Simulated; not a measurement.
Relaxation of ScOF (start shape: bent 120). Method: PBE/def2-TZVP, restricted.

Input:
```yaml
crystal:
  periodic: [false, false, false]
  atoms:
    - { symbol: Sc, position_ang: [0.0434, 0.0, -0.7538] }
    - { symbol: O, position_ang: [1.9366, 0.0, 0.3393] }
    - { symbol: F, position_ang: [-1.98, 0.0, 0.4144] }
basis:
  gaussian: { orbitals: def2-TZVP }
hamiltonian:
  xc: pbe
magnetization:
  spin_polarized: false
relax:
  f_tol: 0.004
  max_steps: 150
  escape_saddle: false
```

Output:

```
[...]
integrals: 0.03 GiB planned
755 factors; their error is unknown
mean field: 0.23 GiB planned
mean field evaluation 1: about -25432.5014 eV, gradient 1.0e2 eV
mean field evaluation 2: about -24511.3724 eV, gradient 5.6e2 eV
mean field evaluation 4: about -25238.7225 eV, gradient 2.8e2 eV
mean field evaluation 8: about -25454.8958 eV, gradient 1.4e-2 eV
mean field evaluation 16: about -25430.1074 eV, gradient 8.3e1 eV
mean field evaluation 32: about -25454.8558 eV, gradient 4.6e-1 eV
mean field evaluation 64: about -25447.6109 eV, gradient 9.7e0 eV
mean field -25454.85998959 eV, -935.4488506938 hartree, gradient 1.2e-5 eV, S^2 0.000000; 7 other end points of the search recorded, 0 dependent functions left out
the calculation of the forces begins
reference -25454.86004540 eV, -935.4488527446 hartree; 19, 19 occupied and 88, 88 virtual orbitals, 755 factors
relax step   1: F+E_penalty+E_count = -25454.85998959 eV  Δ(F+E_penalty+E_count) = +0.000e0 eV  max|allowed force component| = 5.483e0 eV/Å  Δτ_max = 0.0000 Å  (404 SCF iters, accepted)
these checks for a lower state are left out or cut short: starts, cluster_reference, orbital_swaps, neighbouring_geometries, increment
integrals: 0.03 GiB planned
755 factors; their error is unknown
mean field: 0.24 GiB planned
mean field evaluation 96: about -25457.0108 eV, gradient 1.1e1 eV
mean field -25457.41008466 eV, -935.5425649591 hartree, gradient 1.9e-5 eV, S^2 0.000000; 0 other end points of the search recorded, 0 dependent functions left out
the calculation of the forces begins
reference -25457.41014433 eV, -935.5425671518 hartree; 19, 19 occupied and 88, 88 virtual orbitals, 755 factors
relax step   2: F+E_penalty+E_count = -25457.41008466 eV  Δ(F+E_penalty+E_count) = -2.550e0 eV  max|allowed force component| = 4.388e0 eV/Å  Δτ_max = 0.1949 Å  (44 SCF iters, accepted)
these checks for a lower state are left out or cut short: starts, cluster_reference, orbital_swaps, neighbouring_geometries, increment
integrals: 0.03 GiB planned
755 factors; their error is unknown
mean field: 0.24 GiB planned
mean field -25457.66231613 eV, -935.5518342945 hartree, gradient 2.0e-5 eV, S^2 0.000000; 0 other end points of the search recorded, 0 dependent functions left out
the calculation of the forces begins
reference -25457.66237591 eV, -935.5518364914 hartree; 19, 19 occupied and 88, 88 virtual orbitals, 755 factors
relax step   3: F+E_penalty+E_count = -25457.66231613 eV  Δ(F+E_penalty+E_count) = -2.522e-1 eV  max|allowed force component| = 3.849e0 eV/Å  Δτ_max = 0.0492 Å  (31 SCF iters, accepted)
these checks for a lower state are left out or cut short: starts, cluster_reference, orbital_swaps, neighbouring_geometries, increment
integrals: 0.03 GiB planned
755 factors; their error is unknown
mean field: 0.25 GiB planned
mean field -25458.15438309 eV, -935.5699174217 hartree, gradient 1.7e-5 eV, S^2 0.000000; 0 other end points of the search recorded, 0 dependent functions left out
the calculation of the forces begins
reference -25458.15444434 eV, -935.5699196728 hartree; 19, 19 occupied and 88, 88 virtual orbitals, 755 factors
relax step   4: F+E_penalty+E_count = -25458.15438309 eV  Δ(F+E_penalty+E_count) = -4.921e-1 eV  max|allowed force component| = 2.548e0 eV/Å  Δτ_max = 0.1949 Å  (37 SCF iters, accepted)
these checks for a lower state are left out or cut short: starts, cluster_reference, orbital_swaps, neighbouring_geometries, increment
integrals: 0.03 GiB planned
755 factors; their error is unknown
mean field: 0.25 GiB planned
mean field evaluation 128: about -25458.3118 eV, gradient 6.5e-4 eV
mean field -25458.31184302 eV, -935.5757039676 hartree, gradient 1.6e-5 eV, S^2 0.000000; 0 other end points of the search recorded, 0 dependent functions left out
the calculation of the forces begins
reference -25458.31190323 eV, -935.5757061801 hartree; 19, 19 occupied and 88, 88 virtual orbitals, 755 factors
relax step   5: F+E_penalty+E_count = -25458.31184302 eV  Δ(F+E_penalty+E_count) = -1.575e-1 eV  max|allowed force component| = 8.503e-1 eV/Å  Δτ_max = 0.1324 Å  (36 SCF iters, accepted)
these checks for a lower state are left out or cut short: starts, cluster_reference, orbital_swaps, neighbouring_geometries, increment
integrals: 0.03 GiB planned
755 factors; their error is unknown
mean field: 0.25 GiB planned
mean field -25458.33367423 eV, -935.5765062495 hartree, gradient 1.4e-5 eV, S^2 0.000000; 0 other end points of the search recorded, 0 dependent functions left out
the calculation of the forces begins
reference -25458.33373466 eV, -935.5765084704 hartree; 19, 19 occupied and 88, 88 virtual orbitals, 755 factors
relax step   6: F+E_penalty+E_count = -25458.33367423 eV  Δ(F+E_penalty+E_count) = -2.183e-2 eV  max|allowed force component| = 1.548e-1 eV/Å  Δτ_max = 0.0194 Å  (31 SCF iters, accepted)
these checks for a lower state are left out or cut short: starts, cluster_reference, orbital_swaps, neighbouring_geometries, increment
integrals: 0.03 GiB planned
755 factors; their error is unknown
mean field: 0.25 GiB planned
mean field -25458.33547492 eV, -935.5765724237 hartree, gradient 1.4e-5 eV, S^2 0.000000; 0 other end points of the search recorded, 0 dependent functions left out
the calculation of the forces begins
reference -25458.33553529 eV, -935.5765746423 hartree; 19, 19 occupied and 88, 88 virtual orbitals, 755 factors
relax step   7: F+E_penalty+E_count = -25458.33547492 eV  Δ(F+E_penalty+E_count) = -1.801e-3 eV  max|allowed force component| = 2.224e-2 eV/Å  Δτ_max = 0.0151 Å  (31 SCF iters, accepted)
these checks for a lower state are left out or cut short: starts, cluster_reference, orbital_swaps, neighbouring_geometries, increment
integrals: 0.03 GiB planned
755 factors; their error is unknown
mean field: 0.25 GiB planned
mean field -25458.33562770 eV, -935.5765780381 hartree, gradient 1.4e-5 eV, S^2 0.000000; 0 other end points of the search recorded, 0 dependent functions left out
the calculation of the forces begins
reference -25458.33568803 eV, -935.5765802555 hartree; 19, 19 occupied and 88, 88 virtual orbitals, 755 factors
relax step   8: F+E_penalty+E_count = -25458.33562770 eV  Δ(F+E_penalty+E_count) = -1.528e-4 eV  max|allowed force component| = 1.355e-2 eV/Å  Δτ_max = 0.0054 Å  (31 SCF iters, accepted)
these checks for a lower state are left out or cut short: starts, cluster_reference, orbital_swaps, neighbouring_geometries, increment
integrals: 0.03 GiB planned
755 factors; their error is unknown
mean field: 0.25 GiB planned
mean field evaluation 160: about -25458.3356 eV, gradient 2.0e-5 eV
mean field -25458.33563236 eV, -935.5765782094 hartree, gradient 2.0e-5 eV, S^2 0.000000; 0 other end points of the search recorded, 0 dependent functions left out
the calculation of the forces begins
reference -25458.33569269 eV, -935.5765804267 hartree; 19, 19 occupied and 88, 88 virtual orbitals, 755 factors
relax step   9: F+E_penalty+E_count = -25458.33563236 eV  Δ(F+E_penalty+E_count) = -4.661e-6 eV  max|allowed force component| = 7.814e-4 eV/Å  Δτ_max = 0.0008 Å  (24 SCF iters, accepted)
integrals: 0.03 GiB planned
755 factors; their error is unknown
mean field: 0.25 GiB planned
mean field -25458.33563236 eV, -935.5765782094 hartree, gradient 2.0e-5 eV, S^2 0.000000; 1 other end points of the search recorded, 0 dependent functions left out
the calculation of the forces begins
reference -25458.33569269 eV, -935.5765804267 hartree; 19, 19 occupied and 88, 88 virtual orbitals, 755 factors
Total energy: -25458.33569269 eV, -935.5765804267 hartree
Atom 0 at     0.065892    -0.000000    -0.613510 Å, force     0.000781    -0.000000     0.000297 eV/Å
Atom 1 at     1.506736     0.000000     0.271171 Å, force    -0.000638     0.000000    -0.000386 eV/Å
Atom 2 at    -1.572628     0.000000     0.342239 Å, force    -0.000144     0.000000     0.000089 eV/Å
Dipole moment:    -0.204279    -0.000000    -1.317202 e Å
```

Vibrations at the relaxed geometry, end of the output:

```
these checks for a lower state are left out or cut short: stability, starts, cluster_reference, orbital_swaps, neighbouring_geometries, increment
integrals: 0.03 GiB planned
755 factors; their error is unknown
mean field: 0.25 GiB planned
mean field evaluation 96: about -25458.3356 eV, gradient 5.8e-2 eV
mean field -25458.33561951 eV, -935.5765777372 hartree, gradient 1.5e-6 eV, S^2 0.000000; 0 other end points of the search recorded, 0 dependent functions left out
the calculation of the forces begins
reference -25458.33567982 eV, -935.5765799536 hartree; 19, 19 occupied and 88, 88 virtual orbitals, 755 factors
Total energy: -25458.33568920 eV, -935.5765802984 hartree
Atom 0 at     0.065892     0.000000    -0.613510 Å, force     0.000830     0.000000     0.000311 eV/Å
Atom 1 at     1.506736     0.000000     0.271172 Å, force    -0.000668    -0.000000    -0.000408 eV/Å
Atom 2 at    -1.572628     0.000000     0.342239 Å, force    -0.000161    -0.000000     0.000097 eV/Å
Dipole moment:    -0.204279    -0.000000    -1.317202 e Å
Vibrations: 196.54 617.95 940.35 cm⁻¹, zero-point energy 0.108786 eV
```

Outcome: the intended bonds are there, in a shape that is bent, 118°; minimum. Bonds are judged by distance (1.2 times the sum of covalent radii, 1.32 for bridging hydrogen, 1.5 where pieces are held stiffly; atoms across a flat four-ring of two O, N, S or halogen bridges, and doubly bridged s-block atoms, are not joined).
